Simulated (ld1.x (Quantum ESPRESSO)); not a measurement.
## Scattering properties, RRKJ potential for Li

* Element: lithium
* Generator: ld1.x (Quantum ESPRESSO) 7.5
* Type: norm-conserving RRKJ (Kleinman–Bylander form)
* Functional: LDA (PZ)
* Relativity: scalar-relativistic
* Frozen core: none
* Valence charge: 3
* Reference configuration: 1s2 2s0 2p0 (charge +1)
* Partial waves: 1s (bound): rc 0.65 bohr; 2p (bound, empty): rc 4.20 bohr; 3d channel at 0.3 Ry: rc 3.30 bohr
* Local potential: all-electron potential smoothed inside 3.15 bohr (lloc = -1)
* Core correction: none
* rho0: 0.001

The phase is arctan(r·u′/u) with u = r·R(r), unwrapped; energies in Ry, scanned from -6 to 5 Ry. A pole is an energy at which the radial function vanishes at the test radius. The pseudo phase is shifted by a multiple of π to meet the all-electron one at the reference energy, and phase errors are pseudo minus all-electron; the curves can meet again beyond the range given. Levels narrower than the energy grid can be missing from the lists of poles.

```csv
channel,radius (bohr),reference energy (Ry),"poles, all-electron","poles, pseudo",unbroken range about the reference energy with phases within 0.05 rad,phase error 1 Ry above the reference energy (rad)
s,4.57,-4.38,"-0.29, 1.59, 4.59","-0.15, 1.90",below -0.7,+0.000
p,4.57,-0.34,"-0.15, 1.41, 4.01","-0.14, 1.66, 4.69",below 0.3,+0.326
d,4.57,0.30,"0.76, 2.86","0.76, 2.94",below 1.5,+0.006
```

Phases in the p channel:

```tsv
E (Ry)	all-electron	pseudo
-6.00	1.479	1.479
-5.74	1.477	1.477
-5.48	1.474	1.474
-5.22	1.472	1.472
-4.96	1.469	1.469
-4.70	1.466	1.466
-4.44	1.463	1.463
-4.18	1.459	1.459
-3.92	1.455	1.455
-3.66	1.451	1.451
-3.40	1.446	1.446
-3.14	1.440	1.440
-2.88	1.434	1.434
-2.62	1.426	1.426
-2.36	1.417	1.417
-2.10	1.406	1.406
-1.84	1.392	1.392
-1.58	1.373	1.373
-1.32	1.347	1.347
-1.06	1.307	1.307
-0.80	1.229	1.230
-0.54	0.966	0.968
-0.28	-1.233	-1.232
-0.02	-1.711	-1.703
0.24	-1.978	-1.936
0.50	-3.044	-2.638
0.76	-4.335	-4.150
1.02	-4.578	-4.502
1.28	-4.677	-4.622
1.54	-4.743	-4.689
1.80	-4.805	-4.738
2.06	-4.891	-4.784
2.32	-5.087	-4.839
2.58	-6.228	-4.927
2.84	-7.480	-5.149
3.10	-7.684	-6.386
3.36	-7.762	-7.473
3.62	-7.807	-7.671
3.88	-7.840	-7.750
4.14	-7.868	-7.794
4.40	-7.895	-7.826
4.66	-7.926	-7.851
4.92	-7.970	-7.874
```

Run time: the calculation behind this took 1.2 s of wall time on one thread (processor not recorded).
